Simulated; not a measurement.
Reactions of ClF2HSeTi, SMILES `[F][Ti]([F])([Cl])[SeH]`.

Gas-phase electronic energies from the program, PBE0-D4/def2-TZVP geometries. CCSD(T)/CBS is the MP2 limit (def2-TZVPP, def2-QZVPP) plus CCSD(T) − MP2 in def2-TZVPP, frozen cores. This one scheme is used for every species. For Se, Ti outer-core shells are correlated without core-valence functions, which leaves a few kJ/mol of doubt a bond. Scalar relativity is left out up to krypton. One conformer a species, not always the lowest.

Question: Order these by ΔE at CCSD(T)/CBS, lowest first. (Estimate.)
A. `[F][Ti]([F])([Cl])[SeH]` + `BBO` → `[OH][Ti]([F])([F])[SeH]` + `BBCl`
B. `[F][Ti]([F])([Cl])[SeH]` + CH₃OH → `C[O][Ti]([F])([F])[SeH]` + HCl
C. `[F][Ti]([F])([Cl])[SeH]` + `CNC` → `C[N](C)[Ti]([F])([Cl])[SeH]` + H–F
D. `[F][Ti]([F])([Cl])[SeH]` + HCl → `[F][Ti]([F])([Cl])[Cl]` + H₂Se
E. `[F][Ti]([F])([Cl])[SeH]` + H–F → `[F][Ti]([F])([F])[Cl]` + H₂Se
F. `[F][Ti]([F])([Cl])[SeH]` + H₂O → `[OH][Ti]([F])([Cl])[SeH]` + H–F

Answer: E (-55.3 kJ/mol), D (-42.9 kJ/mol), B (-4.6 kJ/mol), F (+28.4 kJ/mol), C (+37.0 kJ/mol), A (+52.2 kJ/mol).

Largest T1 diagnostic: 0.024, for `[F][Ti]([F])([Cl])[Cl]`.

Wall-clock times of runs on species here (2 to 10 atoms): CCSD(T)/def2-QZVPP single point (5 runs), 0.75 to 87 s each on 2 threads; PBE0-D4/def2-TZVP vibrational analysis (11 runs), 0.8 s to 2.2 min each on 2 to 4 threads. They ran on various AMD EPYC and Arm Neoverse processors (where recorded). Some hosts were shared, so the times are rough. The program was a development build.
